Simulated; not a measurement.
A set of 12 reactions (carbene extrusion), with CCSD(T)/CBS values in kJ/mol:

```tsv
reaction	ΔE
`COBF` → `[CH2]` (triplet) + `OBF`	380.3
`CC(C)BS` → `[CH2]` (triplet) + `CCBS`	434.9
`OBC(F)[SiH3]` → `[CH]F` + `OB[SiH3]`	411.3
`C[CH](C)[InH][CH](C)C` → `[CH2]` (triplet) + `C[CH2][InH][CH](C)C`	431.9
`CCCOCF` → `CCOCF` + `[CH2]` (triplet)	431.8
`CN[SiH](C)F` → `[CH2]` (triplet) + `CN[SiH2]F`	484.8
`CCC(C)CC(C)C` → `CCCC(C)CC` + `[CH2]` (triplet)	441.0
`BCBr` → `BBr` + `[CH2]` (triplet)	351.3
`NB(O)NCF` → `[CH]F` + `NB(N)O`	369.9
`CS[Si]O[SiH3]` → `[CH2]` (triplet) + `[SiH3]O[Si]S`	426.1
`OBOCF` → `[CH]F` + `OBO`	345.7
`C[SiH2]B(O)Cl` → `[CH2]` (triplet) + `OB([SiH3])Cl`	470.9
```

Isolated molecules relaxed with PBE0-D4/def2-TZVP; ΔE leaves out vibrations. CCSD(T)/CBS is the MP2 limit (def2-TZVPP, def2-QZVPP) plus CCSD(T) − MP2 in def2-TZVPP, frozen cores. This one scheme is used for every species. DFT in def2-TZVPP. B3LYP here is the variant with VWN-RPA as its local correlation; programs differ in this. Triplets are unrestricted, without spin–orbit coupling. Elements past krypton have def2 core potentials. For Br, In outer-core shells are correlated without core-valence functions, which leaves a few kJ/mol of doubt a bond. Scalar relativity is left out up to krypton. Each species was taken in one conformer, which may not be the lowest. Close contacts that the SMILES don't draw, and that count in the energies: Br···B 2.32 Å in `BCBr`.

Q: Give the mean, mean absolute and largest difference (level minus CCSD(T)/CBS, kJ/mol) for: PBE-D4, ωB97X-V, ωB97M-V, B2PLYP, PBE, r2SCAN, PBE0, B3LYP, MP2/def2-TZVPP, SCS-MP2/def2-TZVPP, CCSD(T)/def2-TZVPP, MP2/def2-QZVPP, SCS-MP2/def2-QZVPP, CCSD/CBS(def2). (Best estimate.)

A: The calculation gave: 
```json
{"level": "PBE-D4", "mean": "9.6", "mean absolute": "9.6", "largest": "21.8"}
{"level": "ωB97X-V", "mean": "9.5", "mean absolute": "9.5", "largest": "15.8"}
{"level": "ωB97M-V", "mean": "2.3", "mean absolute": "2.6", "largest": "4.8"}
{"level": "B2PLYP", "mean": "-8.0", "mean absolute": "8.9", "largest": "-15.6"}
{"level": "PBE", "mean": "2.4", "mean absolute": "5.7", "largest": "14.5"}
{"level": "r2SCAN", "mean": "-12.5", "mean absolute": "23.7", "largest": "-28.5"}
{"level": "PBE0", "mean": "-1.8", "mean absolute": "11.4", "largest": "22.0"}
{"level": "B3LYP", "mean": "-16.3", "mean absolute": "16.3", "largest": "-27.7"}
{"level": "MP2/def2-TZVPP", "mean": "7.1", "mean absolute": "7.4", "largest": "23.9"}
{"level": "SCS-MP2/def2-TZVPP", "mean": "2.3", "mean absolute": "2.6", "largest": "6.7"}
{"level": "CCSD(T)/def2-TZVPP", "mean": "-9.7", "mean absolute": "9.7", "largest": "-13.6"}
{"level": "MP2/def2-QZVPP", "mean": "12.6", "mean absolute": "12.6", "largest": "28.4"}
{"level": "SCS-MP2/def2-QZVPP", "mean": "8.7", "mean absolute": "8.7", "largest": "10.8"}
{"level": "CCSD/CBS(def2)", "mean": "-9.8", "mean absolute": "9.8", "largest": "-14.4"}
```

The largest T1 diagnostic in the set is 0.018, for `[CH]F` (customary mark 0.02).

CCSD(T)/CBS is a level of theory with its own doubt, and the functionals carry their triple-zeta basis error, so these figures describe this set and don't rank the functionals.

Wall-clock times of runs on species here (3 to 26 atoms): PBE-D4/def2-TZVPP single point (26 runs), 0.5 to 6 s each on 2 to 6 threads, plus one NVIDIA H100 GPU for 5 of the runs; B97M-V/def2-TZVPP single point (22 runs), 1.1 to 12 s each on 2 to 6 threads, plus one NVIDIA H100 GPU for 4 of the runs; wB97M-V/def2-TZVPP single point (26 runs), 1.6 to 15 s each on 2 to 6 threads, plus one NVIDIA H100 GPU for 5 of the runs; MP2/def2-QZVPP single point (19 runs), 5 to 46 s each on 2 to 6 threads, plus one NVIDIA H100 GPU for 5 of the runs; CCSD(T)/def2-TZVPP single point (26 runs), 1 s to 5.2 min each on 2 to 6 threads, plus one NVIDIA H100 GPU for 8 of the runs; PBE0-D4/def2-TZVP vibrational analysis (18 runs), 1.9 s to 4.3 min each on 2 to 4 threads. They ran on various AMD EPYC, Arm Neoverse and Intel Xeon processors (where recorded). Some hosts and some GPUs were shared with other jobs. The program was a development build.
